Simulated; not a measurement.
Values are calculated unless marked as measured or tabulated.
Pb54+, configuration [Ar] 3d10. Code: a radial shooting solver on a logarithmic mesh with Libxc functionals. Model: non-relativistic Kohn-Sham, LDA (Slater exchange, Perdew-Wang correlation), spin-polarised, spherical densities, point nucleus; relativity is left out, which matters for an element this heavy.

Local quantities along the radius. ELF = 1/(1 + alpha^2) is the electron localisation function; alpha = (tau - tau_W)/tau_unif compares the Pauli kinetic energy density with that of the uniform gas (summed over spins).

r (bohr),ELF,alpha
0.0008769,0.999,0.02299
0.0009887,0.999,0.02356
0.001115,0.999,0.02422
0.001257,0.999,0.02499
0.001406,0.999,0.02583
0.001585,0.999,0.02687
0.001787,0.999,0.02810
0.002015,0.999,0.02955
0.002272,0.999,0.03128
0.002562,0.999,0.03335
0.002888,0.999,0.03586
0.003256,0.998,0.03891
0.003672,0.998,0.04267
0.00414,0.998,0.04736
0.004668,0.997,0.05325
0.005263,0.996,0.06079
0.005886,0.995,0.06982
0.006637,0.993,0.08244
0.007483,0.990,0.09935
0.008437,0.985,0.1224
0.009513,0.977,0.1544
0.01073,0.962,0.1997
0.01209,0.935,0.2646
0.01363,0.886,0.3583
0.01537,0.805,0.4923
0.01733,0.685,0.6777
0.01954,0.545,0.9145
0.02204,0.421,1.172
0.02484,0.346,1.374
0.02779,0.328,1.432
0.03133,0.363,1.326
0.03533,0.447,1.113
0.03983,0.556,0.8928
0.04491,0.653,0.7283
0.05063,0.711,0.6370
0.05709,0.722,0.6198
0.06437,0.683,0.6814
0.07258,0.591,0.8319
0.08183,0.471,1.059
0.09226,0.383,1.269
0.104,0.372,1.298
0.1173,0.447,1.113
0.1312,0.565,0.8771
0.1479,0.686,0.6766
0.1668,0.762,0.5583
0.188,0.794,0.5097
0.212,0.787,0.5206
0.239,0.737,0.5971
0.2695,0.627,0.7721
0.3039,0.438,1.133
0.3426,0.216,1.905
0.3863,0.067,3.718
0.4356,0.014,8.543
0.4911,0.002,23.52
0.5493,0.000,72.53
0.6193,0.000,300.5
0.6983,0.000,1594

On this mesh the ELF has minima near r = 0.028, 0.10 bohr, which separate the shells, and maxima near 0.057 (0.72), 0.19 (0.79).

Time and hardware: the run behind this took 0.1 s on one thread (processor not recorded).
